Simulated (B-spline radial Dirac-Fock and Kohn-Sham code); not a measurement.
**Dipole and non-dipole photoemission parameters of Lr 5s**

System: the free lawrencium atom, configuration 1s2 2s2 2p6 3s2 3p6 3d10 4s2 4p6 4d10 4f14 5s2 5p6 5d10 5f14 6s2 6p6 7s2 7p1; threshold 511.3 eV (orbital energy of the model). Level of theory: Dirac-Hartree-Slater photoionisation with a Latter tail; cross sections with all multipoles, angular parameters from the dipole term and its interference with E2; a radial B-spline solver.

Input of the calculation (task.json; shells as n, l, electrons):

```json
{"items": [{
  "Z": 103,
  "q": 0,
  "cfg": [[1, 0, 2], [2, 0, 2], [2, 1, 6], [3, 0, 2], [3, 1, 6], [3, 2, 10], [4, 0, 2], [4, 1, 6], [4, 2, 10], [4, 3, 14], [5, 0, 2], [5, 1, 6], [5, 2, 10], [5, 3, 14], [6, 0, 2], [6, 1, 6], [7, 0, 2], [7, 1, 1]],
  "A": 266,
  "rrms": 5.9465,
  "do": "xps",
  "hv": [78.4, 83.2, 108.0, 116.0, 124.0, 203.0, 269.0, 275.0, 300, 400, 410.0, 595.0, 800, 937.0, 1020.0, 1253.6, 1260.0, 1486.9, 2000, 2020.0, 2080.0, 2380.0, 2830.0, 2984.4, 9251.7, 10200.0, 11400.0, 12400.0, 12800.0, 13200.0]
}]}
```

Command: `python xray2_run.py task.json out`

For linearly polarised light dσ/dΩ = σ/(4π) [1 + β P₂(cos θ) + (δ + γ cos²θ) sin θ cos φ], with θ from the polarisation vector and φ the angle between the beam and the projection of the electron momentum on the plane normal to the polarisation.

| hν (eV) | σ (kb) | β | γ |
| --- | --- | --- | --- |
| 595 | 33.6 | -0.107 | 0.023 |
| 800 | 23.9 | 0.419 | 0.317 |
| 937 | 20.0 | 0.639 | 0.460 |
| 1020 | 18.1 | 0.740 | 0.528 |
| 1253.6 | 14.1 | 0.942 | 0.666 |
| 1260 | 14.0 | 0.946 | 0.669 |
| 1486.9 | ? | ? | ? |
| 2000 | 7.62 | 1.251 | 0.832 |
| 2020 | 7.52 | 1.257 | 0.834 |
| 2080 | 7.22 | 1.272 | 0.839 |
| 2380 | 5.95 | 1.335 | 0.854 |
| 2830 | 4.55 | 1.395 | 0.844 |
| 2984.4 | 4.19 | 1.411 | 0.835 |
| 9251.7 | 0.660 | 1.654 | 0.236 |
| 10200 | 0.557 | 1.667 | 0.163 |
| 11400 | 0.457 | 1.680 | 0.082 |
| 12400 | 0.393 | 1.690 | 0.023 |
| 12800 | 0.371 | 1.693 | 0.002 |
| 13200 | 0.351 | 1.696 | -0.018 |

Question: Give the values at Al Kα (taken as 1486.9 eV).

Answer: σ = 11.3 kb, β = 1.070, γ = 0.746.
